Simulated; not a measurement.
Species: Ho5+. Configuration: [Kr] 4d9 4f9 5s2 5p6 (not the ground configuration).

All-electron calculation, non-relativistic Kohn-Sham, PBE, spin-polarised, spherical densities, point nucleus; open shells are filled with parallel spins first (spin-orbit coupling, left out, can overturn this in heavy ions); relativity is left out, which matters for an element this heavy. Program: a radial shooting solver on a logarithmic mesh with Libxc functionals.

Energy parts (eV):
| part | energy |
|---|---|
| total | -328087.13 |
| kinetic | 327997.11 |
| electron-nucleus | -775045.06 |
| Hartree | 125927.04 |
| exchange-correlation | -6966.23 |

Orbitals (lengths in bohr, moments of r in powers of bohr):
orbital,occ.,eigenvalue (eV),<1/r>,<r^2>
1s up,1,-51887.05,66.46,0.0006846
1s down,1,-51887.03,66.46,0.0006846
2s up,1,-8413.122,15.49,0.01083
2s down,1,-8412.355,15.49,0.01083
2p up,3,-8027.780,15.52,0.008039
2p down,3,-8027.218,15.52,0.008038
3s up,1,-1934.345,5.880,0.06939
3s down,1,-1930.992,5.887,0.06926
3p up,3,-1760.599,5.824,0.06470
3p down,3,-1757.504,5.830,0.06456
3d up,5,-1437.017,5.731,0.05121
3d down,5,-1434.526,5.736,0.05108
4s up,1,-440.0486,2.532,0.3430
4s down,1,-433.5617,2.527,0.3438
4p up,3,-370.4446,2.441,0.3589
4p down,3,-364.0069,2.436,0.3601
4d up,5,-245.3925,2.246,0.3985
4d down,4,-239.0588,2.238,0.4015
5s up,1,-107.6813,1.041,1.791
5s down,1,-105.7378,1.026,1.831
4f up,7,-88.0678,1.831,0.5691
5p up,3,-86.6890,0.9500,2.122
5p down,3,-85.1377,0.9347,2.175
4f down,2,-82.2832,1.807,0.5985

The highest occupied level is 4f down at -82.283 eV. Spin moment in Bohr magnetons: 6. Summed over all electrons, <r^2> = 29.25 bohr^2, which gives a Langevin (diamagnetic) susceptibility term of -23.2 x 10^-6 cm^3/mol. The electron density at the nucleus is 2.145e+05 e/bohr^3.

Timing: the calculation behind this needed 0.31 s (wall time) on one thread (processor not recorded).
